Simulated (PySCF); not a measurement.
Telling isomers of C₅H₁₁N₃Si apart by NMR

Level of theory: GIAO PBE0/pcSseg-1 shieldings, GFN2-xTB geometry, in PySCF 2.14 (in vacuum, equivalent nuclei averaged, non-relativistic Hamiltonian, one computed conformer).

References, each an isolated molecule treated in the same way: ¹H, ¹³C vs TMS. Where no couplings were computed, multiplicities follow the n + 1 count of equivalent neighbours, and m marks all less simple cases (inequivalent or close neighbours, rings, F or P nearby). Shifts are as computed. Against solution values, carbons near 30 ppm lie about +3 ppm off and those near 130 ppm about +5 ppm (rms about the fit 2.1 ppm; single classes can miss by 10 ppm). Of 1328 compounds with measured shifts, 309 miss one by over three times the rms of a fit or turn the order of signals round; such compounds aren't used in these exercises. Signals without a measured value on file couldn't be tested in this way; 1H shifts scatter by 0.2 ppm about their fit, and single ones miss by 0.5 ppm. OH and NH positions are gas-phase values without hydrogen bonding to other molecules.

(1) Tabulate the signals of `N[SiH](N)Cn1cccc1`, `Cc1ncnn1[SiH](C)C`, `CC(C)n1ncc([SiH3])n1` and their relative energies.

(2) What is the quickest way to tell Cc1ncnn1[SiH](C)C from CC(C)n1ncc([SiH3])n1?

(3) What is the quickest way to tell N[SiH](N)Cn1cccc1 from Cc1ncnn1[SiH](C)C?

(4) What is the quickest way to tell N[SiH](N)Cn1cccc1 from CC(C)n1ncc([SiH3])n1?

Results:

(1) 
| SMILES | carbon types | δC | δH | E rel. (kcal/mol) |
| --- | --- | --- | --- | --- |
| N[SiH](N)Cn1cccc1 | 4×CH 1×CH2 | 122.2, 114.7, 40.5 | 6.54 (m, 2H), 6.38 (m, 2H), 5.02 (t, 1H), 3.48 (d, 2H), 0.55 (br s, 4H) | 0.0 |
| Cc1ncnn1[SiH](C)C | 1×C 1×CH 3×CH3 | 162.7, 158.1, 15.6, -0.9 | 7.91 (s, 1H), 5.44 (sept, 1H), 2.60 (s, 3H), 0.50 (d, 6H) | 1.3 |
| CC(C)n1ncc([SiH3])n1 | 1×C 2×CH 2×CH3 | 147.6, 137.4, 57.9, 25.4 | 7.87 (s, 1H), 4.89 (sept, 1H), 4.51 (s, 3H), 1.60 (d, 6H) | 45.7 |

Energies are electronic energies at PBE0/pcSseg-1 on these geometries, without zero-point or thermal terms, each for the one conformer computed, which needn't be the lowest.

(2) Both give the same number of carbon signals, but DEPT or the intensities differ. The first has a methyl carbon bonded to Si (CH3) at -0.9 ppm, the second an sp3 CH bonded to N at 57.9 ppm. Their most deshielded carbons lie at 162.7 and 147.6 ppm.

(3) Count the carbon signals: 3 against 4. The first has an sp3 CH2 bonded to N and Si at 40.5 ppm, the second a substituted aromatic carbon next to a ring nitrogen (C) at 162.7 ppm. Their most deshielded carbons lie at 122.2 and 162.7 ppm. In the proton spectra the most deshielded non-exchanging signals are 6.54 (m, 2H) and 7.91 (s, 1H).

(4) Count the carbon signals: 3 against 4. The first has an sp3 CH2 bonded to N and Si at 40.5 ppm, the second a substituted aromatic carbon next to a ring nitrogen (C) at 137.4 ppm. Their most deshielded carbons lie at 122.2 and 147.6 ppm. In the proton spectra the most deshielded non-exchanging signals are 6.54 (m, 2H) and 7.87 (s, 1H).

Cost: 3 timed runs behind this (PBE0/pcSseg-1 NMR shielding; inputs of 20 atoms) took 77 s to 2.4 min of wall time each, on one thread of Arm Neoverse N1 (where recorded). Some hosts were shared with other jobs.
